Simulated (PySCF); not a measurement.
C5H5F. Atoms are numbered in the order given.

```xyz
11

C      2.4123     0.0172     1.0082
C      1.4678    -0.3530     0.3493
C      0.3275    -0.8001    -0.4444
C     -0.8940     0.0497    -0.2638
C     -2.0897    -0.3471     0.1581
F     -0.6788     1.3225    -0.5997
H      3.2502     0.3489     1.5929
H      0.6081    -0.7851    -1.5133
H      0.0787    -1.8429    -0.1955
H     -2.9144     0.3635     0.2308
H     -2.2564    -1.3870     0.4377
```

Geometry optimised at PBE0-D3(BJ)/def2-SVP. The structure was generated by enumeration, and PubChem lists no compound with its InChIKey, so it may never have been made. The values are those of a single conformer.

Calculation: PySCF with HF/def2-TZVP.

ESP charges are fitted to the potential on shells at 1.4 to 2.0 van der Waals radii. Atomic charges (e):

```csv
atom,IAO,Löwdin,Mulliken,meta-Löwdin,ESP fit
C1,-0.24,-0.10,-0.08,-0.21,-0.66
C2,-0.03,-0.11,-0.11,-0.04,0.31
C3,-0.24,-0.19,-0.27,-0.17,-0.55
C4,0.37,-0.28,0.27,0.36,0.56
C5,-0.36,-0.19,-0.32,-0.31,-0.78
F6,-0.33,0.15,-0.27,-0.32,-0.22
H7,0.20,0.13,0.21,0.17,0.39
H8,0.16,0.16,0.14,0.13,0.21
H9,0.16,0.16,0.14,0.13,0.20
H10,0.16,0.13,0.15,0.13,0.28
H11,0.15,0.13,0.14,0.12,0.27
```

Computed Mayer and Wiberg (Löwdin basis) orders of the bonds:
```csv
bond,Mayer,Wiberg
C1–C2,2.86,2.98
C2–C3,1.10,1.26
C3–C4,1.00,1.16
C4–C5,1.95,2.11
C4–F6,0.95,1.67
C1–H7,0.92,0.92
C3–H8,0.98,0.81
C3–H9,0.99,0.82
C5–H10,0.97,0.89
C5–H11,0.96,0.88
```
